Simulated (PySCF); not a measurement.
# U⁸⁴⁺: ionisation energy

U⁸⁴⁺ [He] 2s2 2p4 [2p1/2^2 2p3/2^2, M_J = 2] → U⁸⁵⁺ [He] 2s2 2p3 [2p1/2^2 2p3/2^1, M_J = 3/2], as a difference of total energies. Computed with PySCF 2.14 in an uncontracted even-tempered set (16 s from 82 bohr⁻², ratio 2.4; 13 p from 110 bohr⁻², ratio 2.4; 5 d from 350 bohr⁻², ratio 2.6; 4 f from 530 bohr⁻², ratio 2.6), with the two-component X2C-1e Hamiltonian. Correlated levels: nothing frozen; the 20 highest virtual spinors dropped. "Screened" scales the spin-orbit matrix elements by Boettger's factors to mimic the two-electron term; Breit and QED terms are absent.

```csv
method,ionisation energy (eV)
GHF (spin-free),27180.2
GMP2 (spin-free),27182.1
GHF (screened spin-orbit),26181.2
GMP2 (screened spin-orbit),26181.9
```

For this ion Breit and QED terms and the two-electron picture change, all absent here, outweigh the correlation shift from GHF to GMP2.

The spin-free rows relax to the high-spin LS determinant and lack the spin-orbit shift.

The labels give the starting determinants; with spin-orbit coupling the two ends relaxed to ⟨J²⟩ = 6.00, ⟨L²⟩ = 3.36, ⟨S²⟩ = 1.39 and ⟨J²⟩ = 3.75, ⟨L²⟩ = 2.66, ⟨S²⟩ = 1.46.

For comparison: 26150 ± 200 eV (theoretical estimate listed by NIST; NIST Atomic Spectra Database, ionization energies).
